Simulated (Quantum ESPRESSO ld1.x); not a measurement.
Pd X, configuration [Kr] 4d1 (the NIST ground configuration).

Calculated with ld1.x of Quantum ESPRESSO 7.5: scalar-relativistic Kohn-Sham, relativistic LDA (MacDonald-Vosko exchange, VWN5 correlation), spin-unpolarised, spherical densities, point nucleus.

Energy parts (hartree):
total: -5011.7805
kinetic: 5186.2008
electron-nucleus: -11873.4679
Hartree: 1802.0749
exchange-correlation: -126.5883

Orbitals (lengths in bohr, moments of r in powers of bohr; r(max) is where P^2 peaks):
orbital  occ.  eigenvalue (hartree)  r(max)  <1/r>      <r>
1s          2              -889.566   0.021  48.06  0.03197
2s          2              -135.583   0.118  10.91   0.1387
2p          6              -122.426   0.093  10.56   0.1208
3s          2              -29.5699   0.344  3.825   0.3797
3p          6              -25.2267   0.335  3.650   0.3784
3d         10              -18.3005   0.281  3.431   0.3560
4s          2              -8.94571   0.828  1.550   0.8934
4p          6              -7.59338   0.876  1.435   0.9484
4d          1              -5.53322   0.956  1.236    1.064

The highest occupied level is 4d at -150.57 eV. The density falls to 0.001 e/bohr^3 at r = 2.26 bohr. For comparison, the ionisation energy in NIST's Atomic Spectra Database is 160 eV (theoretical). In exact Kohn-Sham theory the highest level is minus the ionisation energy, but local and semilocal functionals leave it too shallow, through self-interaction and a potential that decays too fast; potentials with the right tail come closer. Summed over all electrons, <r^2> = 12.19 bohr^2, which gives a Langevin (diamagnetic) susceptibility term of -9.65 x 10^-6 cm^3/mol.

Beside tabulated values, note that spin-unpolarised runs miss the spin-polarisation part of the exchange energy of open shells.

Run time: the calculation behind this took 1.4 s (wall time) on one thread (processor not recorded).
